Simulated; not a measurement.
Consider the substitution at a C–C bond: `C=CC[SiH2]F` + H–F → `FC[SiH2]F` + ethylene.

Gas-phase electronic energies from the program, PBE0-D4/def2-TZVP geometries. CCSD(T)/CBS adds triple-zeta CCSD(T) − MP2 to the extrapolated MP2 energy (def2 sets, frozen cores). This one scheme is used for every species. DFT in def2-TZVPP. B3LYP here is the variant with VWN-RPA as its local correlation; programs differ in this. HSE06 is defined as in plane-wave codes. One conformer a species, not always the lowest.

| level | ΔE (kcal/mol) | difference from CCSD(T)/CBS |
| --- | --- | --- |
| LDA (SPW92) | 22.1 | 0.0 |
| PBE-D4 | 20.1 | -2.0 |
| BLYP-D4 | 17.5 | -4.6 |
| r2SCAN-D4 | 19.8 | -2.3 |
| B97M-V | 19.0 | -3.1 |
| PBE0-D4 | 21.2 | -0.9 |
| B3LYP-D4 | 18.4 | -3.7 |
| r2SCANh-D4 | 20.3 | -1.8 |
| r2SCAN0-D4 | 21.0 | -1.1 |
| HSE06-D4 | 21.2 | -0.9 |
| BHLYP-D4 | 18.8 | -3.3 |
| CAM-B3LYP-D4 | 17.9 | -4.2 |
| ωB97M-V | 19.4 | -2.7 |
| B2PLYP | 18.7 | -3.4 |
| PBE-QIDH | 22.5 | 0.4 |
| PBE | 18.5 | -3.6 |
| revPBE | 17.1 | -5.0 |
| BLYP | 14.3 | -7.8 |
| r2SCAN | 19.3 | -2.8 |
| PBE0 | 19.9 | -2.2 |
| B3LYP | 16.0 | -6.1 |
| r2SCANh | 19.8 | -2.3 |
| r2SCAN0 | 20.5 | -1.6 |
| HSE06 | 19.9 | -2.2 |
| BHLYP | 16.8 | -5.3 |
| LC-ωPBE | 19.4 | -2.7 |
| MP2/def2-SVP | 22.4 | 0.3 |
| CCSD/def2-SVP | 18.6 | -3.5 |
| CCSD(T)/def2-SVP | 19.1 | -3.0 |
| HF/def2-TZVPP | 14.8 | -7.3 |
| MP2/def2-TZVPP | 24.7 | 2.6 |
| SCS-MP2/def2-TZVPP | 21.5 | -0.6 |
| CCSD/def2-TZVPP | 20.5 | -1.6 |
| CCSD(T)/def2-TZVPP | 21.2 | -0.9 |
| HF/def2-QZVPP | 14.8 | -7.3 |
| MP2/def2-QZVPP | 25.2 | 3.1 |
| SCS-MP2/def2-QZVPP | 22.0 | -0.1 |
| HF/CBS(def2) | 14.8 | -7.3 |
| MP2/CBS(def2) | 25.5 | 3.4 |
| CCSD/CBS(def2) | 21.3 | -0.8 |
| CCSD(T)/CBS | 22.1 | 0 |

Largest T1 diagnostic among the species: 0.011.

Leaving LDA and LC-ωPBE aside and taking each functional with its dispersion term where it has one, the values spread over 5.0 kcal/mol, from BLYP-D4 to PBE-QIDH. LDA lies +3.6 kcal/mol from PBE without D4. In def2-TZVPP, CCSD(T) changes the Hartree–Fock value by +6.5 kcal/mol (the triples alone add +0.8 kcal/mol) and MP2 changes it by +9.9 kcal/mol.

CCSD(T)/CBS has its own doubt, a few kJ/mol and more with outer-core shells, so smaller differences from it don't rank the levels.

Wall-clock times of runs on species here (2 to 12 atoms): BLYP-D4/def2-TZVPP single point (4 runs), 0.15 to 3 s each on 2 threads; BHLYP-D4/def2-TZVPP single point (4 runs), 0.2 to 4.2 s each on 2 threads; CCSD(T)/def2-TZVPP single point (4 runs), 0.25 to 78 s each on 2 threads, plus one NVIDIA H100 GPU for one of the runs; r2SCANh-D4/def2-TZVPP single point (4 runs), 0.45 to 6.5 s each on 2 threads; B97M-V/def2-TZVPP single point (4 runs), 0.45 to 11 s each on 2 threads; PBE0-D4/def2-TZVP vibrational analysis (4 runs), 1.2 s to 1.7 min each on 2 threads, plus one NVIDIA H100 GPU for one of the runs. They ran on AMD EPYC 7R13 or Arm Neoverse V1 (where recorded). Some hosts and some GPUs were shared with other jobs. The program was a development build.
